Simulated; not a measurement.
`FB(F)C(F)(F)F` + `C=CC(O)F` → `OC(F)B(F)F` + `C=CC(F)(F)F`  (formal exchange of groups at a B–C bond)

Program: an electronic-structure code. Geometries: PBE0-D4/def2-TZVP. ΔE: electronic, gas phase. CBS: MP2 limit from def2 TZ/QZ plus the TZ coupled-cluster correction, frozen cores. Functionals use def2-TZVPP. B3LYP here is the variant with VWN-RPA as its local correlation; programs differ in this. Each species was taken in one conformer, which may not be the lowest.

| level | ΔE (kcal/mol) |
| --- | --- |
| B3LYP-D4 | -1.9 |
| MP2/def2-TZVPP | -1.7 |

Q: What does CCSD(T)/CBS give? (Best estimate.)

A: the program gave: -2.1 kcal/mol. The listed levels differ from it by 0.2, 0.4 kcal/mol.

Largest T1 diagnostic among the species: 0.013.

In def2-TZVPP, CCSD(T) changes the Hartree–Fock value by +1.5 kcal/mol (the triples alone add +0.3 kcal/mol) and MP2 changes it by +1.8 kcal/mol.

CCSD(T)/CBS has its own doubt, a few kJ/mol and more with outer-core shells, so smaller differences from it don't rank the levels.

Wall times of runs on species here (7 to 10 atoms): PBE0-D4/def2-TZVPP single point (4 runs), 1.6 to 2.1 s each; CCSD(T)/def2-TZVPP single point (4 runs), 85 s to 2.9 min each. They ran on 4 threads of Arm Neoverse V1 or Arm Neoverse V2. The hosts were shared with other jobs. The program was a development build.
